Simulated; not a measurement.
The same molecule with X = Ti, Zr, Hf. PBE0-D4/def2-TZVP geometries, multiplicity 1.

Elements past krypton have def2 core potentials. Scalar relativity is left out up to krypton.

```csv
X,molecule,mean X–C bond length / Å,mean X–F bond length / Å,HOMO–LUMO gap (PBE0/def2-TZVPP) / eV,HOMO–LUMO gap (B3LYP/def2-TZVPP) / eV,LUMO energy (B3LYP/def2-TZVPP) / eV
Ti,`[CH3][Ti]([F])([F])[F]`,2.036,1.750,6.41,5.85,-2.82
Zr,`[CH3][Zr]([F])([F])[F]`,2.203,1.899,7.18,6.67,-1.48
```

(1) Give the row for X = Hf, `[CH3][Hf]([F])([F])[F]`. (Best estimate.)

## Answers

(1) The program gave:
```json
{"X": "Hf", "molecule": "`[CH3][Hf]([F])([F])[F]`", "mean X–C bond length / Å": "2.202", "mean X–F bond length / Å": "1.902", "HOMO–LUMO gap (PBE0/def2-TZVPP) / eV": "7.90", "HOMO–LUMO gap (B3LYP/def2-TZVPP) / eV": "7.39", "LUMO energy (B3LYP/def2-TZVPP) / eV": "-0.89"}
```

From Ti to Hf the mean X–C bond length isn't monotonic: highest at Zr, lowest at Ti; the mean X–F bond length rises at each step, by 0.152 Å in all; the HOMO–LUMO gap (PBE0/def2-TZVPP) rises at each step, by 1.49 eV in all; the HOMO–LUMO gap (B3LYP/def2-TZVPP) rises at each step, by 1.54 eV in all; the LUMO energy (B3LYP/def2-TZVPP) rises at each step, by 1.93 eV in all.

B3LYP here is the variant with VWN-RPA as its local correlation; programs differ in this.

Positive LUMOs are unbound, so they and the gaps depend on the basis.

Wall-clock times of runs on species here (8 atoms): PBE0-D4/def2-TZVPP single point (3 runs), 1.9 to 2.6 s each; PBE0-D4/def2-TZVP relaxation (3 runs), 11 to 25 s each; PBE0-D4/def2-TZVP vibrational analysis (3 runs), 71 to 96 s each. They ran on 4 threads of various Arm Neoverse and Intel Xeon processors. The hosts were shared with other jobs. The program was a development build.
